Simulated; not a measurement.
The numbers below are computed, except where a source is named.
Ra V, 84 electrons, occupied as [Hg] 6p4 (the NIST ground configuration).

Code: a radial shooting solver on a logarithmic mesh with Libxc functionals. Model: scalar-relativistic Kohn-Sham, r2SCAN, spin-polarised, spherical densities, finite nucleus; open shells are filled with parallel spins first (spin-orbit coupling, left out, can overturn this in heavy ions); meta-GGA in the generalised Kohn-Sham scheme; Fermi nuclear charge, rms radius 5.7211 fm.

Energy parts (eV):
part                       energy
total                  -679264.95
kinetic                 784516.58
electron-nucleus      -1704547.40
Hartree                 252618.83
exchange-correlation    -11852.95

Orbitals (lengths in bohr, moments of r in powers of bohr; r(max) is where P^2 peaks; r(90%) holds 90 % of the orbital's charge):
orbital  occ.  eigenvalue (eV)      <r^2>      <r>    r(max)  r(90%)
1s up       1        -104280.0  0.0002964  0.01457  0.008783  0.0269
1s down     1        -104279.9  0.0002964  0.01457  0.008783  0.0269
2s up       1        -19230.21   0.004452  0.06119   0.05164  0.0954
2s down     1        -19230.19   0.004452  0.06119   0.05164  0.0954
2p up       3        -16213.42   0.003897  0.05640   0.04363  0.0922
2p down     3        -16213.35   0.003897  0.05640   0.04363  0.0922
3s up       1        -4812.380    0.02849   0.1577    0.1458   0.232
3s down     1        -4812.343    0.02849   0.1577    0.1458   0.232
3p up       3        -3961.535    0.03010   0.1610    0.1474   0.241
3p down     3        -3961.485    0.03010   0.1610    0.1475   0.241
3d up       5        -3169.042    0.02503   0.1463    0.1205   0.226
3d down     5        -3168.988    0.02503   0.1463    0.1205   0.226
4s up       1        -1217.275     0.1333   0.3438    0.3259   0.492
4s down     1        -1217.173     0.1333   0.3438    0.3259   0.492
4p up       3        -937.7737     0.1540   0.3683    0.3460   0.532
4p down     3        -937.6731     0.1540   0.3683    0.3460   0.532
4d up       5        -637.2107     0.1698   0.3840    0.3501   0.569
4d down     5        -637.0956     0.1698   0.3840    0.3501   0.569
4f up       7        -312.9331     0.1772   0.3878    0.3087   0.605
4f down     7        -312.8058     0.1772   0.3877    0.3087   0.605
5s up       1        -283.7375     0.6007   0.7332    0.6896    1.04
5s down     1        -283.4540     0.6014   0.7336    0.6898    1.04
5p up       3        -200.2915     0.7651   0.8255    0.7647    1.18
5p down     3        -200.1008     0.7647   0.8255    0.7651    1.18
5d up       5        -107.7503      1.122   0.9926    0.8790    1.46
5d down     5        -107.4301      1.110   0.9881    0.8789    1.44
6s up       1         -71.6938      2.978    1.636     1.509    2.31
6s down     1         -69.5017      2.938    1.623     1.498    2.30
6p up       3         -51.2751      4.150    1.931     1.774    2.74
6p down     1         -48.8162      4.182    1.936     1.769    2.75

The highest occupied level is 6p down at -48.816 eV. The density falls to 0.001 e/bohr^3 at r = 3.54 bohr. Spin moment in Bohr magnetons: 2. The spin density at the nucleus is -24.73 e/bohr^3 (1s -3.02, 2s 1.40, 3s 2.02, 4s 1.95, 5s 7.49, 6s -34.57).

Timing: the calculation behind this took 0.36 s of wall time on one thread (processor not recorded).
